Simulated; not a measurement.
`C#CC(F)[SiH3]` + `CCl` → `C#CC(F)CCl` + SiH₄  (formal exchange of groups at a C–Si bond)

Computed with an electronic-structure code on PBE0-D4/def2-TZVP structures; ΔE is electronic, products minus reactants. CCSD(T)/CBS is the MP2 limit (def2-TZVPP, def2-QZVPP) plus CCSD(T) − MP2 in def2-TZVPP, frozen cores. This one scheme is used for every species. DFT in def2-TZVPP. Each species was taken in one conformer, which may not be the lowest.

Question: Is it downhill or uphill in electronic energy at CCSD(T)/CBS, and by how much? (An estimate is asked.)

Answer: the program gave: Uphill: ΔE = +1.7 kcal/mol.

Question: What do these levels give: PBE-D4, PBE, PBE0, CCSD(T)/def2-TZVPP, MP2/def2-QZVPP, CCSD/CBS(def2)? (An estimate is asked.)

Answer: The calculation gave: PBE-D4 3.4, PBE 3.7, PBE0 3.0, CCSD(T)/def2-TZVPP 0.9, MP2/def2-QZVPP 1.4, CCSD/CBS(def2) 1.9 kcal/mol.

Largest T1 diagnostic among the species: 0.013.

Wall-clock times of runs on species here: CCSD(T)/def2-TZVPP single point (4 runs), 1 s to 3.9 min each. They ran on 2 to 4 threads of Arm Neoverse V1 (where recorded). Some shared hosts; development build.
